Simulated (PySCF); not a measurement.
PySCF input file for B(H)(NHMe)2 (C₂H₉BN₂), SMILES CNBNC, PBE0/def2-TZVP. Geometry optimised at PBE0-D3(BJ)/def2-SVP. This is a generated structure with no PubChem entry under its InChIKey; it may be hypothetical. The values are those of a single conformer.

```python
import numpy as np
from pyscf import gto, scf, dft, lo
from pyscf.data import radii
from pyscf.prop.polarizability import rks as pol

mol = gto.M(
    atom='''
    B    -0.55298827    0.11006524    0.55318574
    H    -1.19211552    0.02229266    1.58086249
    N     0.64422362   -0.62924751    0.43416510
    C     1.17390598   -1.53987749    1.41102092
    H     1.21021182   -0.54063628   -0.40114420
    H     2.18013956   -1.24722752    1.76282962
    H     1.24677864   -2.57654961    1.03358195
    H     0.51232975   -1.55780103    2.28848260
    N    -1.04890232    0.94680652   -0.47506877
    C    -0.44772268    1.18911533   -1.75703792
    H    -1.87317600    1.49619994   -0.27849573
    H     0.28979955    2.01544197   -1.75424671
    H    -1.20727348    1.43231139   -2.51700733
    H     0.07389795    0.28730219   -2.11836355
    ''',
    basis='def2-TZVP',
    charge=0,
    spin=0,
    max_memory=1600,
    verbose=4,
)
mf = dft.RKS(mol, xc='pbe0').density_fit(auxbasis='def2-universal-jkfit')
mf.grids.level = 3
mf.conv_tol = 1e-10
mf.max_cycle = 100
mf.kernel()
mf.analyze()

# [left out here: the lines that compute and print the populations, bond orders and multipoles]
```

It prints:

```
PySCF version 2.14.0

[INPUT] verbose = 4
[INPUT] num. atoms = 14
[INPUT] num. electrons = 40
[INPUT] charge = 0
[INPUT] spin (= nelec alpha-beta = 2S) = 0
[INPUT] symmetry False subgroup None
[INPUT] Mole.unit = angstrom
[INPUT] Symbol           X                Y                Z      unit          X                Y                Z       unit  Magmom
[INPUT]  1 B     -0.552988270000   0.110065240000   0.553185740000 AA   -1.044996380397   0.207993159435   1.045369544615 Bohr   0.0
[INPUT]  2 H     -1.192115520000   0.022292660000   1.580862490000 AA   -2.252771841643   0.042127021988   2.987397146698 Bohr   0.0
[INPUT]  3 N      0.644223620000  -0.629247510000   0.434165100000 AA    1.217406204776  -1.189105458465   0.820453131844 Bohr   0.0
[INPUT]  4 C      1.173905980000  -1.539877490000   1.411020920000 AA    2.218360798189  -2.909946721483   2.666443094832 Bohr   0.0
[INPUT]  5 H      1.210211820000  -0.540636280000  -0.401144200000 AA    2.286968892511  -1.021654502204  -0.758052674458 Bohr   0.0
[INPUT]  6 H      2.180139560000  -1.247227520000   1.762829620000 AA    4.119866681730  -2.356918427820   3.331265186071 Bohr   0.0
[INPUT]  7 H      1.246778640000  -2.576549610000   1.033581950000 AA    2.356070167558  -4.868973109255   1.953186812794 Bohr   0.0
[INPUT]  8 H      0.512329750000  -1.557801030000   2.288482600000 AA    0.968162912967  -2.943817303265   4.324605354833 Bohr   0.0
[INPUT]  9 N     -1.048902320000   0.946806520000  -0.475068770000 AA   -1.982138116221   1.789205015753  -0.897749865634 Bohr   0.0
[INPUT] 10 C     -0.447722680000   1.189115330000  -1.757037920000 AA   -0.846073244956   2.247102304222  -3.320320459275 Bohr   0.0
[INPUT] 11 H     -1.873176000000   1.496199940000  -0.278495730000 AA   -3.539789623108   2.827408114191  -0.526280656561 Bohr   0.0
[INPUT] 12 H      0.289799550000   2.015441970000  -1.754246710000 AA    0.547641780522   3.808633343254  -3.315045836819 Bohr   0.0
[INPUT] 13 H     -1.207273480000   1.432311390000  -2.517007330000 AA   -2.281416234651   2.706676252195  -4.756454507223 Bohr   0.0
[INPUT] 14 H      0.073897950000   0.287302190000  -2.118363550000 AA    0.139646886667   0.542922454088  -4.003126941761 Bohr   0.0

nuclear repulsion = 171.063249160466
number of shells = 91
number of NR pGTOs = 302
number of NR cGTOs = 209
basis = def2-TZVP
ecp = {}


[settings echo left out]
init E= -216.162896835976
  HOMO = -0.275724906236  LUMO = -0.0208719327523532  gap/eV = 6.93490
cycle= 1 E= -215.81857603312  delta_E= 0.344  |g|= 0.433  |ddm|= 2.48
  HOMO = -0.1527379597673  LUMO = 0.0534628665812367  gap/eV = 5.61101
cycle= 2 E= -215.803888292594  delta_E= 0.0147  |g|= 0.52  |ddm|= 0.849
  HOMO = -0.232349927468331  LUMO = 0.0389893902190739  gap/eV = 7.38352
cycle= 3 E= -215.86526999318  delta_E= -0.0614  |g|= 0.0584  |ddm|= 0.483
  HOMO = -0.229328991252947  LUMO = 0.0400773990558392  gap/eV = 7.33092
cycle= 4 E= -215.865885986567  delta_E= -0.000616  |g|= 0.0229  |ddm|= 0.0467
  HOMO = -0.229500102244215  LUMO = 0.0401426703737826  gap/eV = 7.33735
cycle= 5 E= -215.866004733234  delta_E= -0.000119  |g|= 0.00295  |ddm|= 0.015
  HOMO = -0.229688223114238  LUMO = 0.0400430801733851  gap/eV = 7.33976
cycle= 6 E= -215.866006389227  delta_E= -1.66e-06  |g|= 0.00117  |ddm|= 0.0025
  HOMO = -0.229683817447659  LUMO = 0.0400480595100881  gap/eV = 7.33978
cycle= 7 E= -215.866006637697  delta_E= -2.48e-07  |g|= 0.000393  |ddm|= 0.000812
  HOMO = -0.229671177795193  LUMO = 0.0400592080671558  gap/eV = 7.33974
cycle= 8 E= -215.866006669852  delta_E= -3.22e-08  |g|= 9.58e-05  |ddm|= 0.000278
  HOMO = -0.229667884566815  LUMO = 0.0400580466281681  gap/eV = 7.33962
cycle= 9 E= -215.86600667206  delta_E= -2.21e-09  |g|= 1.64e-05  |ddm|= 6.85e-05
  HOMO = -0.229667332897833  LUMO = 0.040058181903408  gap/eV = 7.33961
cycle= 10 E= -215.866006672122  delta_E= -6.25e-11  |g|= 3.42e-06  |ddm|= 1.49e-05
  HOMO = -0.22966756975757  LUMO = 0.0400583424993481  gap/eV = 7.33962
Extra cycle  E= -215.866006672124  delta_E= -1.71e-12  |g|= 2.71e-06  |ddm|= 5.76e-06
converged SCF energy = -215.866006672124
**** SCF Summaries ****
Total Energy =                        -215.866006672123802
Nuclear Repulsion Energy =             171.063249160466256
One-electron Energy =                 -629.389883684010556
Two-electron Energy =                  242.460627851420497
Two-electron Coulomb Energy =          274.375957753734554
DFT Exchange-Correlation Energy =      -31.915329902314049
HOMO-LUMO gap [eV] =                     7.339615918019651
**** MO energy ****
MO #1   energy= -14.3617776891705  occ= 2
MO #2   energy= -14.36098203927    occ= 2
MO #3   energy= -10.2440509807669  occ= 2
MO #4   energy= -10.2377948490767  occ= 2
MO #5   energy= -6.75014536321088  occ= 2
MO #6   energy= -0.914791268566651 occ= 2
MO #7   energy= -0.890744066036907 occ= 2
MO #8   energy= -0.688329245205513 occ= 2
MO #9   energy= -0.680199920690459 occ= 2
MO #10  energy= -0.540051174721402 occ= 2
[...]
pop of  2 N 3dxy          0.00136
pop of  2 N 3dyz          0.00089
pop of  2 N 3dz^2         0.00052
pop of  2 N 3dxz          0.00102
pop of  2 N 3dx2-y2       0.00046
pop of  2 N 4dxy          0.00022
pop of  2 N 4dyz          0.00012
pop of  2 N 4dz^2         0.00009
pop of  2 N 4dxz          0.00019
pop of  2 N 4dx2-y2       0.00010
pop of  2 N 4f-3          0.00043
pop of  2 N 4f-2          0.00030
pop of  2 N 4f-1          0.00020
pop of  2 N 4f+0          0.00009
pop of  2 N 4f+1          0.00056
pop of  2 N 4f+2          0.00022
pop of  2 N 4f+3          0.00022
pop of  3 C 1s            1.99991
pop of  3 C 2s            1.02132
pop of  3 C 3s            0.00252
pop of  3 C 4s            0.00100
pop of  3 C 5s            0.00004
pop of  3 C 2px           1.11044
pop of  3 C 2py           1.03950
pop of  3 C 2pz           1.02941
pop of  3 C 3px           0.00271
pop of  3 C 3py           0.00332
pop of  3 C 3pz           0.00325
pop of  3 C 4px           0.00030
pop of  3 C 4py           0.00035
pop of  3 C 4pz           0.00037
pop of  3 C 3dxy          0.00068
pop of  3 C 3dyz          0.00177
pop of  3 C 3dz^2         0.00142
pop of  3 C 3dxz          0.00197
pop of  3 C 3dx2-y2       0.00221
pop of  3 C 4dxy          0.00007
pop of  3 C 4dyz          0.00013
pop of  3 C 4dz^2         0.00021
pop of  3 C 4dxz          0.00018
pop of  3 C 4dx2-y2       0.00010
pop of  3 C 4f-3          0.00035
pop of  3 C 4f-2          0.00019
pop of  3 C 4f-1          0.00010
pop of  3 C 4f+0          0.00005
pop of  3 C 4f+1          0.00042
pop of  3 C 4f+2          0.00084
pop of  3 C 4f+3          0.00007
pop of  4 H 1s            0.76690
pop of  4 H 2s            0.00482
pop of  4 H 3s            0.00375
pop of  4 H 2px           0.00071
pop of  4 H 2py           0.00098
pop of  4 H 2pz           0.00080
pop of  5 H 1s            0.88926
pop of  5 H 2s            0.00391
pop of  5 H 3s            0.00227
pop of  5 H 2px           0.00068
pop of  5 H 2py           0.00016
pop of  5 H 2pz           0.00019
pop of  6 H 1s            0.88965
pop of  6 H 2s            0.00390
pop of  6 H 3s            0.00227
pop of  6 H 2px           0.00004
pop of  6 H 2py           0.00070
pop of  6 H 2pz           0.00028
pop of  7 H 1s            0.86966
pop of  7 H 2s            0.00416
pop of  7 H 3s            0.00230
pop of  7 H 2px           0.00030
pop of  7 H 2py           0.00006
pop of  7 H 2pz           0.00055
pop of  8 N 1s            1.99993
pop of  8 N 2s            1.20955
pop of  8 N 3s            0.00187
pop of  8 N 4s            0.00082
pop of  8 N 5s            0.00001
pop of  8 N 2px           1.35919
pop of  8 N 2py           1.48994
pop of  8 N 2pz           1.25494
pop of  8 N 3px           0.00634
pop of  8 N 3py           0.00880
pop of  8 N 3pz           0.00359
pop of  8 N 4px           0.00050
pop of  8 N 4py           0.00030
pop of  8 N 4pz           0.00018
pop of  8 N 3dxy          0.00189
pop of  8 N 3dyz          0.00096
pop of  8 N 3dz^2         0.00068
pop of  8 N 3dxz          0.00073
pop of  8 N 3dx2-y2       0.00022
pop of  8 N 4dxy          0.00020
pop of  8 N 4dyz          0.00020
pop of  8 N 4dz^2         0.00021
pop of  8 N 4dxz          0.00007
pop of  8 N 4dx2-y2       0.00010
pop of  8 N 4f-3          0.00039
pop of  8 N 4f-2          0.00040
pop of  8 N 4f-1          0.00033
pop of  8 N 4f+0          0.00020
pop of  8 N 4f+1          0.00038
pop of  8 N 4f+2          0.00015
pop of  8 N 4f+3          0.00016
pop of  9 C 1s            1.99991
pop of  9 C 2s            1.02076
pop of  9 C 3s            0.00250
pop of  9 C 4s            0.00100
pop of  9 C 5s            0.00005
pop of  9 C 2px           1.10201
pop of  9 C 2py           1.12874
pop of  9 C 2pz           0.95735
pop of  9 C 3px           0.00230
pop of  9 C 3py           0.00261
pop of  9 C 3pz           0.00395
pop of  9 C 4px           0.00025
pop of  9 C 4py           0.00024
pop of  9 C 4pz           0.00054
pop of  9 C 3dxy          0.00161
pop of  9 C 3dyz          0.00156
pop of  9 C 3dz^2         0.00241
pop of  9 C 3dxz          0.00178
pop of  9 C 3dx2-y2       0.00062
pop of  9 C 4dxy          0.00014
pop of  9 C 4dyz          0.00016
pop of  9 C 4dz^2         0.00008
pop of  9 C 4dxz          0.00024
pop of  9 C 4dx2-y2       0.00012
pop of  9 C 4f-3          0.00012
pop of  9 C 4f-2          0.00029
pop of  9 C 4f-1          0.00007
pop of  9 C 4f+0          0.00022
pop of  9 C 4f+1          0.00069
pop of  9 C 4f+2          0.00003
pop of  9 C 4f+3          0.00058
pop of  10 H 1s           0.75017
pop of  10 H 2s           0.00554
pop of  10 H 3s           0.00395
pop of  10 H 2px          0.00102
pop of  10 H 2py          0.00112
pop of  10 H 2pz          0.00032
pop of  11 H 1s           0.89197
pop of  11 H 2s           0.00405
pop of  11 H 3s           0.00236
pop of  11 H 2px          0.00037
pop of  11 H 2py          0.00052
pop of  11 H 2pz          0.00018
pop of  12 H 1s           0.87736
pop of  12 H 2s           0.00415
pop of  12 H 3s           0.00224
pop of  12 H 2px          0.00038
pop of  12 H 2py          0.00012
pop of  12 H 2pz          0.00044
pop of  13 H 1s           0.88628
pop of  13 H 2s           0.00417
pop of  13 H 3s           0.00223
pop of  13 H 2px          0.00022
pop of  13 H 2py          0.00053
pop of  13 H 2pz          0.00023
 [note: PySCF takes these on meta-Lowdin orbitals]
 ** Mulliken atomic charges  **
charge of    0B =      0.04459
charge of    1H =     -0.01739
charge of    2N =     -0.33759
charge of    3C =     -0.22521
charge of    4H =      0.22204
charge of    5H =      0.10355
charge of    6H =      0.10315
charge of    7H =      0.12298
charge of    8N =     -0.34325
charge of    9C =     -0.23292
charge of   10H =      0.23788
charge of   11H =      0.10054
charge of   12H =      0.11530
charge of   13H =      0.10634
Dipole moment(X, Y, Z, Debye):  0.54184,  0.28342, -1.11608
Mulliken charges [ 0.0836 -0.0229 -0.3224 -0.2616  0.1967  0.1179  0.117   0.1324 -0.3444
 -0.2844  0.2221  0.1277  0.1268  0.1115] spin [0. 0. 0. 0. 0. 0. 0. 0. 0. 0. 0. 0. 0. 0.]
lowdin charges [-0.7005  0.0627  0.1181 -0.323   0.185   0.1092  0.1089  0.128   0.1051
 -0.3313  0.1944  0.1104  0.1161  0.117 ] spin [0. 0. 0. 0. 0. 0. 0. 0. 0. 0. 0. 0. 0. 0.]
meta_lowdin charges [ 0.0446 -0.0174 -0.3376 -0.2252  0.222   0.1035  0.1032  0.123  -0.3433
 -0.2329  0.2379  0.1005  0.1153  0.1063] spin [0. 0. 0. 0. 0. 0. 0. 0. 0. 0. 0. 0. 0. 0.]
IAO charges [ 0.1281 -0.018  -0.4272 -0.2948  0.2551  0.1312  0.1306  0.1519 -0.433
 -0.3022  0.2726  0.1272  0.145   0.1333] spin [0. 0. 0. 0. 0. 0. 0. 0. 0. 0. 0. 0. 0. 0.]
bond order B1-H2: Mayer 0.991, Wiberg (Lowdin) 0.869
bond order B1-N3: Mayer 1.288, Wiberg (Lowdin) 1.688
bond order B1-C4: Mayer 0.025, Wiberg (Lowdin) 0.248
bond order N3-C4: Mayer 0.958, Wiberg (Lowdin) 1.354
bond order B1-H5: Mayer 0.009, Wiberg (Lowdin) 0.127
bond order N3-H5: Mayer 0.920, Wiberg (Lowdin) 0.840
bond order C4-H6: Mayer 0.969, Wiberg (Lowdin) 0.926
bond order C4-H7: Mayer 0.965, Wiberg (Lowdin) 0.926
bond order C4-H8: Mayer 0.978, Wiberg (Lowdin) 0.905
bond order B1-N9: Mayer 1.280, Wiberg (Lowdin) 1.690
bond order N3-N9: Mayer 0.008, Wiberg (Lowdin) 0.130
bond order B1-C10: Mayer 0.022, Wiberg (Lowdin) 0.238
bond order N9-C10: Mayer 0.960, Wiberg (Lowdin) 1.360
bond order B1-H11: Mayer 0.012, Wiberg (Lowdin) 0.132
bond order N9-H11: Mayer 0.924, Wiberg (Lowdin) 0.842
bond order C10-H12: Mayer 0.967, Wiberg (Lowdin) 0.926
bond order C10-H13: Mayer 0.971, Wiberg (Lowdin) 0.922
bond order C10-H14: Mayer 0.974, Wiberg (Lowdin) 0.910
dipole / D [ 0.5418  0.2834 -1.1161] traceless quadrupole (Buckingham) / D A [[ 1.0165 -4.6382  0.6869]
 [-4.6382 -0.2522 -2.4609]
 [ 0.6869 -2.4609 -0.7643]]
ESP charges [-0.0837 -0.0302 -0.1157 -0.4117  0.2471  0.1122  0.1149  0.1662 -0.3178
 -0.3134  0.2911  0.1083  0.1235  0.1093]
Isotropic polarizability 57.2452189281
Polarizability anisotropy 4.16362762143
 [note: PySCF takes this from the diagonal elements alone, so it depends on the orientation; with the off-diagonal elements (xy -8.53, xz 2.64, yz -10.20 bohr^3) the true anisotropy is much larger]
```

The calculation finished and met its thresholds.

Cost: roughly 80 core-seconds.
